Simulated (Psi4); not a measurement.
C4H16Ga2N2, singlet, at a GFN2-xTB geometry (such geometries of metal compounds can be far from the true shape). Base run: Psi4 with HF/6-31G.

Psi4 was given this input:
```
memory 2 GB

molecule {
0 1
  Ga    1.14900154   -0.00084733   -0.88425585
  Ga   -1.04245217    0.01549788    1.00755494
  N    -0.10422204    1.40964506   -0.13290902
  C    -0.98172425    1.97941191   -1.15432112
  C     0.56512796    2.46136838    0.63337210
  H    -1.76613749    2.60013032   -0.70014121
  H    -0.41263851    2.59003509   -1.86857291
  H    -1.46085443    1.16037663   -1.70226403
  H     1.18756398    3.08912486   -0.01832883
  H    -0.16504616    3.09921346    1.14933557
  H     1.20905695    1.99018046    1.38336372
  H     2.55278009    0.12239766   -0.23233722
  H     0.97080752   -0.12094583   -2.42291354
  N     0.04977109   -1.41713207    0.06989830
  C     0.82290467   -2.27051380    0.97286130
  C    -0.75306660   -2.21794577   -0.85318141
  H     0.16196460   -2.90356459    1.58000529
  H     1.51457474   -2.91365319    0.41234089
  H     1.40630292   -1.63056830    1.64313458
  H    -0.11579939   -2.85889677   -1.47763892
  H    -1.46929837   -2.84880154   -0.30920723
  H    -1.31364527   -1.54187053   -1.50839112
  H    -0.60135701    0.14592315    2.49052688
  H    -2.53959868   -0.09476306    0.60750610
}

set basis 6-31g
set stability_analysis check
set scf_type pk

energy('scf')
print_variables()
```

The bond that is stretched is that between atoms 7 and 4. A test that says stable can miss a lower solution.

The base run was repeated with changes; each row names its change, and settings that it needs were set with it.

```json
[
 {"change": "base", "ΔE vs base (kcal/mol)": "0.000", "<S^2>": "0.000", "outcome": "converged"},
 {"change": "stability_analysis = follow; reference = uhf", "ΔE vs base (kcal/mol)": "0.000", "<S^2>": "0.000", "outcome": "converged"},
 {"change": "bond × 1.25", "ΔE vs base (kcal/mol)": "20.37", "<S^2>": "0.000", "outcome": "converged"},
 {"change": "stability_analysis = follow; reference = uhf; bond × 1.25", "ΔE vs base (kcal/mol)": "20.37", "<S^2>": "0.000", "outcome": "converged"},
 {"change": "bond × 1.5", "ΔE vs base (kcal/mol)": "-", "<S^2>": "-", "outcome": "cut at the time limit"},
 {"change": "stability_analysis = follow; reference = uhf; bond × 1.5", "ΔE vs base (kcal/mol)": "52.01", "<S^2>": "0.000", "outcome": "converged"}
]
```

Where a bond breaks into two radicals, a solution with restricted orbitals usually stops being the lowest and lies too high; an unrestricted one lies lower at the price of spin contamination, which <S^2> shows.
